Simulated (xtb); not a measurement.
C$_{3}$H$_{7}$, charge +1, singlet, geometry from GFN2-xTB (a state made from the parent by changing its charge).

Input for xtb:
```
$ xtb mol.xyz --gfn 1 --chrg 1 --hess --json

# file mol.xyz
10

C      1.24701992     0.22197963     0.19072894
C      0.03215475    -0.27921982    -0.35640899
C     -1.27506950     0.02159251     0.12017772
H      1.91425546    -0.61745011     0.44033137
H      1.12260656     0.88662236     1.04259355
H      1.83835994     0.70493350    -0.60250462
H      0.10928443    -0.94898519    -1.21132822
H     -1.81431902    -0.91369587     0.33603075
H     -1.89021454     0.40868774    -0.70680523
H     -1.30460378     0.69377365     0.97469641
```

Problem. Give the HOMO-LUMO gap at the level GFN1-xTB (xtb).

Solution. 3.54 eV

Problem. Give the total energy at the level GFN1-xTB.

Solution. -9.5789 Eh

Problem. Estimate the partial charges in atom order that GFN1-xTB returns for this input.

Solution. C1 -0.08, C2 0.21, C3 -0.08, H4 0.16, H5 0.10, H6 0.16, H7 0.11, H8 0.16, H9 0.16, H10 0.10

Problem. What are the computed harmonic frequencies (imaginary ones negative) (GFN1-xTB)? They are taken at the GFN2-xTB geometry without relaxing it in GFN1-xTB (gradient norm 0.013 Eh/bohr), so it is not a stationary point and the softest modes are unreliable.

Solution. 25, 138, 399, 631, 726, 901, 924, 978, 1203, 1204, 1231, 1271, 1305, 1313, 1334, 1404, 1502, 2920, 2922, 2929, 2936, 3067, 3095, 3098 cm⁻¹
